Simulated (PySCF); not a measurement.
Assignment exercise: C₄H₁₀O₂Si

Molfile (atoms numbered from 1):
```
C4H10O2Si
     RDKit          3D

 17 17  0  0  0  0  0  0  0  0999 V2000
    3.0572   -0.4927    0.1106 C   0  0  0  0  0  0  0  0  0  0  0  0
    1.6960   -0.6697    0.4067 O   0  0  0  0  0  0  0  0  0  0  0  0
    0.9048    0.4604    0.0972 C   0  0  0  0  0  0  0  0  0  0  0  0
   -0.8510   -0.0433    0.6350 Si  0  0  0  0  0  4  0  0  0  0  0  0
   -1.9930   -0.9572   -0.6128 C   0  0  0  0  0  0  0  0  0  0  0  0
   -2.9658    0.0981   -0.5864 O   0  0  0  0  0  0  0  0  0  0  0  0
   -2.3275    1.1117    0.2020 C   0  0  0  0  0  0  0  0  0  0  0  0
    3.5605   -1.4207    0.3742 H   0  0  0  0  0  0  0  0  0  0  0  0
    3.4832    0.3345    0.6923 H   0  0  0  0  0  0  0  0  0  0  0  0
    3.2073   -0.2848   -0.9561 H   0  0  0  0  0  0  0  0  0  0  0  0
    0.9828    0.6994   -0.9725 H   0  0  0  0  0  0  0  0  0  0  0  0
    1.2670    1.3380    0.6511 H   0  0  0  0  0  0  0  0  0  0  0  0
   -0.8431   -0.5752    1.9989 H   0  0  0  0  0  0  0  0  0  0  0  0
   -1.6201   -1.0997   -1.6326 H   0  0  0  0  0  0  0  0  0  0  0  0
   -2.4528   -1.8927   -0.2865 H   0  0  0  0  0  0  0  0  0  0  0  0
   -2.9851    1.4102    1.0207 H   0  0  0  0  0  0  0  0  0  0  0  0
   -2.1274    1.9956   -0.4122 H   0  0  0  0  0  0  0  0  0  0  0  0
  1  2  1  0
  2  3  1  0
  3  4  1  0
  4  5  1  0
  5  6  1  0
  6  7  1  0
  7  4  1  0
  1  8  1  0
  1  9  1  0
  1 10  1  0
  3 11  1  0
  3 12  1  0
  4 13  1  0
  5 14  1  0
  5 15  1  0
  7 16  1  0
  7 17  1  0
M  END
```

Theory: GIAO PBE0/pcSseg-1 shieldings, geometry from GFN2-xTB, in PySCF 2.14 (rapidly exchanging positions averaged, no relativistic terms, a single conformation, in vacuum).

Chemical shifts δ = σref − σ; 13C, 1H vs TMS, all at this level.

Q: Assign these signals to the numbered atoms. 13C{1H} NMR (computed): δ 69.9 (CH2), 67.3 (CH2), 65.6 (CH3).

A: 
```tsv
δ (ppm)	atoms	environment	reason
69.9	C5/C7	sp3 CH2 bonded to O and Si	the inductive effect lowers its shielding
67.3	C3	sp3 CH2 bonded to O and Si	–
65.6	C1	methyl carbon bonded to O	deshielded by the electronegative neighbour
```

C3 and C1 lie closer than the usual error of such a calculation, so a measured spectrum could show them in the other order.

Q: Assign these signals to the numbered atoms. 1H NMR (400 MHz, computed): δ 5.43 (m, 1H), 4.69 (m, 2H), 4.63 (m, 2H), 3.55 (d, 2H), 3.48 (s, 3H).

A: 
| δ (ppm) | atoms | environment | reason |
| --- | --- | --- | --- |
| 5.43 | H13 | hydrogen on a silicon bonded to 3 C, in a 4-membered ring | – |
| 4.69 | H14/H17 | hydrogen on an sp3 CH2 bonded to O and Si | its carbon carries O, an electronegative neighbour |
| 4.63 | H15/H16 | hydrogen on an sp3 CH2 bonded to O and Si | – |
| 3.55 | H11/H12 | hydrogen on an sp3 CH2 bonded to O and Si | – |
| 3.48 | H8/H9/H10 | hydrogen on a methyl carbon bonded to O | its carbon carries O, which withdraws density |

H14/H17 and H15/H16; H11/H12 and H8/H9/H10 lie closer than the usual error of such a calculation, so a measured spectrum could show them in the other order.

Shifts are as computed. Against solution values, carbons near 30 ppm lie about +3 ppm off and those near 130 ppm about +5 ppm. Of 1309 compounds with measured shifts, 239 miss one by over three times the rms of a fit or turn the order of signals round; such compounds aren't used in these exercises. Multiplicities follow the n + 1 count of equivalent neighbours, as no J values were calculated; m marks all less simple cases, F and P coupling included.

The PBE0/pcSseg-1 NMR shielding run behind this (17 atoms in its input) took 60 s of wall time on one thread of Intel Xeon at 2.5 GHz, with a peak memory of 0.8 GiB. The host was shared with other jobs.
